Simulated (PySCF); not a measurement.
H₃NOSe. Atoms are numbered in the order given.

```xyz
6

Se     0.0789    -0.0027     0.3990
O      0.0000     1.4455    -0.7149
H      0.8829     1.5489    -1.0977
N     -0.3656    -1.4229    -0.6302
H      0.3064    -1.6627    -1.3485
H     -1.3119    -1.3980    -0.9903
```

Geometry optimised at TPSSh-D3(BJ)/def2-TZVP. One conformer was computed; it need not be the lowest.

Calculation: HF/def2-TZVPD (PySCF).

Mulliken values depend strongly on the basis, most of all with diffuse functions as here. Atomic charges (e):

```json
[
 {"atom": "Se1", "IAO": "0.63", "Mulliken": "0.22", "meta-Löwdin": "0.58"},
 {"atom": "O2", "IAO": "-0.78", "Mulliken": "-0.59", "meta-Löwdin": "-0.74"},
 {"atom": "H3", "IAO": "0.36", "Mulliken": "0.36", "meta-Löwdin": "0.34"},
 {"atom": "N4", "IAO": "-0.76", "Mulliken": "-0.47", "meta-Löwdin": "-0.65"},
 {"atom": "H5", "IAO": "0.27", "Mulliken": "0.24", "meta-Löwdin": "0.23"},
 {"atom": "H6", "IAO": "0.27", "Mulliken": "0.25", "meta-Löwdin": "0.23"}
]
```
